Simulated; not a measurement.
The same hydrogenolysis along the group B, Al, Ga.

Calculated with an electronic-structure code (gas phase, PBE0-D4/def2-TZVP geometries, no zero-point term in ΔE). CBS: MP2 limit from def2 TZ/QZ plus the TZ coupled-cluster correction, frozen cores. This one scheme is used for every species. Functionals use def2-TZVPP. B3LYP here is the variant with VWN-RPA as its local correlation; programs differ in this. For Ga outer-core shells are correlated without core-valence functions, which leaves a few kJ/mol of doubt a bond. Scalar relativity is left out up to krypton. One conformer a species, not always the lowest.

```
                                 reaction  CCSD(T)/CBS(def2) (kJ/mol)
               `CSBCl` + H₂ → `BSC` + HCl                           ?
`C[S][AlH][Cl]` + H₂ → `C[S][AlH2]` + HCl                         148
`C[S][GaH][Cl]` + H₂ → `C[S][GaH2]` + HCl                         108
```

(1) Fill in the missing values. (Estimate.)

Largest T1 diagnostic: 0.014, for `BSC`.

Results:

(1) The program gave: `CSBCl` + H₂ → `BSC` + HCl: +60.0 kJ/mol.

Wall-clock times of runs on species here (2 to 8 atoms): PBE0-D4/def2-TZVPP single point (8 runs), 0.05 to 5.5 s each; PBE0-D4/def2-TZVP vibrational analysis (7 runs), 0.15 s to 2.1 min each. They ran on 2 to 4 threads of AMD EPYC 7R13 (where recorded). Some hosts were shared, and the program was a development build.
